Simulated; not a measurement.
Basis sets compared for cis-Ti(THF)2Br4 (C8H16Br4O2Ti). Total charge 0; singlet. Geometry PBE-D4/def2-SVP. The program on 2 threads of AMD EPYC 7R13 on a shared host and a share (18 GiB) of an NVIDIA H100 80GB HBM3; times are rough, and most runs start from earlier orbitals.

```xyz
31

Br    2.942   -2.964    0.407
Br    4.168    0.470    0.171
Br    1.705   -0.442    2.591
Br    1.962   -0.855   -2.294
C     0.037    1.499   -1.103
C    -0.605    2.806   -0.660
C     0.568    3.498    0.047
C     1.223    2.342    0.795
C    -1.060   -1.140    1.022
C    -2.302   -1.787    0.424
C    -1.727   -3.091   -0.143
C    -0.396   -2.629   -0.728
O     0.963    1.161   -0.030
O     0.018   -1.504    0.112
Ti    2.100   -0.736    0.170
H    -0.662    0.649   -1.227
H     0.617    1.605   -2.043
H    -1.011    3.382   -1.515
H    -1.436    2.618    0.052
H     1.269    3.926   -0.700
H     0.257    4.312    0.730
H     2.321    2.432    0.916
H     0.773    2.156    1.793
H    -1.088   -0.036    1.088
H    -0.814   -1.538    2.030
H    -3.095   -1.944    1.181
H    -2.723   -1.158   -0.389
H    -1.560   -3.825    0.672
H    -2.374   -3.568   -0.905
H     0.411   -3.388   -0.696
H    -0.483   -2.253   -1.770
```

Single mean-field runs in def2-TZVP are fitted with def2-universal-jkfit. Another isomer (singlet) lies 0.06 eV lower at PBE0-D4/def2-TZVP; other spin states weren't run for this one.

Binding counts from free atoms (Br doublet, C triplet, O triplet, Ti triplet, H doublet) in the same basis, without a counterpoise term.

```tsv
level	functions	energy (Eh)	HOMO (eV)	LUMO (eV)	binding per atom (eV)	wall time
PBE-D4/def2-SVP	379	-11607.2948	-5.82	-3.77	4.26	3.5 s
PBE0-D4/def2-SVP	379	-11607.7046	-7.06	-3.16	4.16	4.9 s
```

Question: Estimate the rows for PBE-D4/def2-TZVP (with forces), PBE0-D4/def2-TZVP.

Answer: 
```
                         level  functions  energy (Eh)  HOMO (eV)  LUMO (eV)  binding per atom (eV)  wall time
PBE-D4/def2-TZVP (with forces)        643  -11609.1562      -6.00      -3.88                      –      5.5 s
             PBE0-D4/def2-TZVP        643  -11609.5579      -7.19      -3.16                   4.10      4.5 s
```
